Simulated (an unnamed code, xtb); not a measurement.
CH2FGeSi+: which of two structures lies lower

We compare a, a singlet given by its coordinates, with b, `F[SiH+][CH]=[Ge]`, a singlet. Both are isolated ions in the gas phase, relaxed with B3LYP-D3(BJ)/def2-SVP; the shapes shown needn't be the lowest conformers.

a (Å):

```tsv
atom	x (Å)	y (Å)	z (Å)
C	0.1332	-0.7031	-0.2627
F	-0.4349	1.6700	-0.5684
Ge	1.4484	0.7342	-0.6312
Si	-1.3536	0.3723	0.2901
H	-0.1881	-0.9809	-1.2992
H	0.4224	-1.6315	0.2547
```

Close contacts (Å): C1–Ge3 1.98, C1–Si4 1.92, F2–Ge3 2.10, F2–Si4 1.81, Ge3–Si4 2.97, C1–H5 1.12, C1–H6 1.10.

b (Å):

```tsv
atom	x (Å)	y (Å)	z (Å)
C	-0.4742	-1.4920	0.4796
F	0.6759	1.1555	0.1575
Ge	-1.7201	-2.8343	0.7761
Si	-0.5918	0.2399	0.4438
H	0.5415	-1.8899	0.2890
H	-1.8025	1.0423	0.6597
```

Task: Estimate which is lower in electronic energy at CCSD(T)/def2-TZVP, and by roughly how much.

Result: The CCSD(T)/def2-TZVP calculation puts structure b lower, by 6.6 kcal/mol.

The same difference at several levels:

```json
{"level": "B3LYP-D3(BJ)/def2-SVP", "geometry": "B3LYP-D3(BJ)/def2-SVP", "E(b) − E(a) (kcal/mol)": "−1.0", "departure from the last row (kcal/mol)": "+5.6", "job, with rough time for the two": "optimisation, 2.3 min"}
{"level": "HF/def2-TZVP", "geometry": "B3LYP-D3(BJ)/def2-SVP", "E(b) − E(a) (kcal/mol)": "−11.5", "departure from the last row (kcal/mol)": "−4.8", "job, with rough time for the two": "part of the CCSD(T) run"}
{"level": "MP2/def2-TZVP", "geometry": "B3LYP-D3(BJ)/def2-SVP", "E(b) − E(a) (kcal/mol)": "−10.5", "departure from the last row (kcal/mol)": "−3.8", "job, with rough time for the two": "part of the CCSD(T) run"}
{"level": "CCSD(T)/def2-TZVP", "geometry": "B3LYP-D3(BJ)/def2-SVP", "E(b) − E(a) (kcal/mol)": "−6.6", "departure from the last row (kcal/mol)": "", "job, with rough time for the two": "single point, 2.1 min"}
```

The levels shown agree on the order. The largest departure from CCSD(T)/def2-TZVP is that of B3LYP-D3(BJ)/def2-SVP, 5.6 kcal/mol. Levels run at GFN2-xTB geometries aren't shown.

With harmonic frequencies from B3LYP-D3(BJ)/def2-SVP (ideal gas, rigid rotor, one conformer each, 298.15 K, 1 atm): the zero-point term adds −0.8 kcal/mol; ΔH is −7.3 and ΔG −7.9 kcal/mol.

The correlated steps freeze 16 core orbitals; the filled d shell of Ge is correlated, in a basis made for valence electrons. Mirror images aren't counted in ΔG. Programs: unnamed code; the last row on 2 threads of Intel(R) Xeon(R) Processor @ 2.50GHz (Skylake/Cascade Lake) on a shared host.
